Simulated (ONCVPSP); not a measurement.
## Cm: one change to an ONCV potential, before and after

```
Element                 : curium
Generator               : ONCVPSP 4.0.1
Type                    : optimised norm-conserving Vanderbilt (ONCV)
Functional              : PBEsol
Relativity              : scalar-relativistic
Frozen core             : [Xe] 4f14 5d10
Valence charge          : 18
Reference configuration : 5f7 6s2 6p6 6d1 7s2
Partial waves           : 6s+7s: rc 2.50 bohr, ncon 4, nbas 7, qcut 4 1/bohr, 2 projectors; 6p: rc 2.85 bohr, ncon 4, nbas 7, qcut 6 1/bohr, 1 projector; 6d: rc 3.10 bohr, ncon 3, nbas 8, qcut 4.8 1/bohr, 2 projectors, debl 2.7 Ha; 5f: rc 1.55 bohr, ncon 4, nbas 9, qcut 13.3 1/bohr, 2 projectors, debl 1.2 Ha
Local potential         : polynomial inside 1.00 bohr (lpopt 5, dvloc0 0 Ha)
Core correction         : Teter function, fcfact 5.75, rcfact 1.75
```

All-electron outer shells of the reference configuration (PBEsol, scalar-relativistic, ld1.x):

```csv
shell,level (eV),outermost node (bohr),outermost maximum (bohr)
5d,-120.98,0.40,0.73
6s,-56.11,0.72,1.23
6p,-25.98,0.82,1.49
5f,-6.81,0.40,0.91
7s,-4.56,1.60,3.23
6d,-2.03,0.98,2.25
```

Change: functional LDA (Perdew-Zunger).

Cutoffs: the cutoffs (Ha) at which the residual kinetic energy of the hardest occupied pseudo-wave falls to 1 and 0.1 mHa per electron; they do not see the model core or the augmentation charge, which bear on the density cutoff. Errors are all-electron minus pseudo energies relative to the spin-unpolarised reference configuration.

What does the change do?

The potential gets neither clearly harder nor softer (58 Ha and 66 Ha → 58 Ha and 66 Ha); both files keep a bound ghost (p, s); of the 3 tests that both files solve, the error grows in 0 and shrinks in 1 by more than 15 % and 0.3 meV (median size 29.4 → 21.7 meV).

| quantity | base | changed |
| --- | --- | --- |
| cutoff, loose | 58 Ha | 58 Ha |
| cutoff, tight | 66 Ha | 66 Ha |
| loose cutoff by channel | s 6.1 Ha, p 5.7 Ha, d 5.9 Ha, f 58 Ha | s 6.1 Ha, p 5.7 Ha, d 5.8 Ha, f 58 Ha |
| bound ghosts | s, p | s, p |
| GHOST(+) flags under 300 eV | d at 37.5 eV | d at 39.5 eV |
| tests with a reliable result | 3 of 4 | 3 of 4 |
| error for 5f7 6s2 6p6 6d1 7s1, meV [ΔE 7.18 → 7.39 eV] | -6.7 | -5.9 |
| error for 5f7 6s2 6p6 6d1 7s0, meV [ΔE 19.99 → 20.53 eV] | -29 | -22 |
| error for 5f6 6s2 6p6 6d2 7s1, meV [ΔE 13.99 → 14.15 eV] | +29 | +32 |
| s: phases at 2.53 bohr within 0.05 rad from the reference energy up to (Ha; the scan ends near 5) | 2.4 | 2.4 |
| p: phases at 2.89 bohr within 0.05 rad from the reference energy up to (Ha; the scan ends near 5) | -0.0 | -0.0 |
| d: phases at 3.14 bohr within 0.05 rad from the reference energy up to (Ha; the scan ends near 5) | 1.1 | 1.1 |
| f: phases at 1.57 bohr within 0.05 rad from the reference energy up to (Ha; the scan ends near 5) | 3.3 | 3.6 |
| rms error of d²Exc/dni dnj with the model core, mHa | 3.32 | 2.89 |

 A true bound ghost makes a file unfit for plane-wave use even where its test errors are small: the radial tests pick states by their node count and pass the ghost by.

Timing: of two timed runs behind this, the shorter took 7.2 s of wall time and the longer 8.2 s, on one thread (processor not recorded).
